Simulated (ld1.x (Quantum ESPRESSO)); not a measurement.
**Which change was made? (Po, TM)**

- Element: Po
- Generator: ld1.x (Quantum ESPRESSO) 7.5
- Type: norm-conserving Troullier–Martins (Kleinman–Bylander form)
- Functional: LDA (PZ)
- Relativity: non-relativistic
- Frozen core: [Xe] 4f14 5d10
- Valence charge: 6
- Reference configuration: 6s1.75 6p4.25
- Partial waves: 6p (bound): rc 2.20 bohr; 6s (bound): rc 1.90 bohr
- Local potential: the s channel
- Core correction: none

Cutoffs, loose and tight: the cutoffs (Ry, on a coarse ladder) from which the occupation-weighted sum of valence levels, in a spherical-Bessel basis at the reference potential, stays within 10 and 1 mRy of its value at 400 Ry. They do not see the model core or the augmentation charge, which bear on the density cutoff. Test errors are all-electron minus pseudo excitation energies from the reference, over the configurations 6s2 6p4; 6s2 6p3; 6s2 6p2; 6s2 6p0; 6s2 6p3.5; 6s2 6p1; 6s2 6p4.3 (two spin-polarised tests are not counted in the largest error); variants that change the core or the reference have their own tests. The largest error is taken over the tests solved by every variant that gives reliable tests at all: 6s2 6p1; 6s2 6p2; 6s2 6p3; 6s2 6p3.5; 6s2 6p4; 6s2 6p4.3.

The base gives: outcome: generated; cutoff, loose: 21 Ry; cutoff, tight: 45 Ry; bound ghosts: none; largest test error (meV): +101.

Problem. After one change the result is: outcome: generated; cutoff, loose: 100 Ry; cutoff, tight: 180 Ry; bound ghosts: p, s (extra level of the local part); largest test error (meV): +295. Which change was it?
A. wave 6s (bound): rc 1.90 bohr becomes 6s (bound): rc 1.74 bohr
B. wave 6s (bound): rc 1.90 bohr becomes 6s (bound): rc 2.86 bohr
C. wave 6s (bound): rc 1.90 bohr becomes 6s (bound): rc 1.46 bohr
D. wave 6s (bound): rc 1.90 bohr becomes 6s (bound): rc 1.28 bohr

Solution. C. The others give: wave 6s (bound): rc 1.90 bohr becomes 6s (bound): rc 1.74 bohr → outcome: generated; cutoff, loose: 40 Ry; cutoff, tight: 80 Ry; bound ghosts: none; largest test error (meV): +116 | wave 6s (bound): rc 1.90 bohr becomes 6s (bound): rc 1.28 bohr → outcome: generated; cutoff, loose: 180 Ry; cutoff, tight: over 300 Ry; bound ghosts: p, s (extra level of the local part); largest test error (meV): -443 | wave 6s (bound): rc 1.90 bohr becomes 6s (bound): rc 2.86 bohr → outcome: generated; cutoff, loose: 15 Ry; cutoff, tight: 30 Ry; bound ghosts: none; largest test error (meV): +175.

Cost: 5 timed runs behind this needed 1.5 to 2.3 s of wall time each (median 1.6 s), on one thread (processor not recorded).
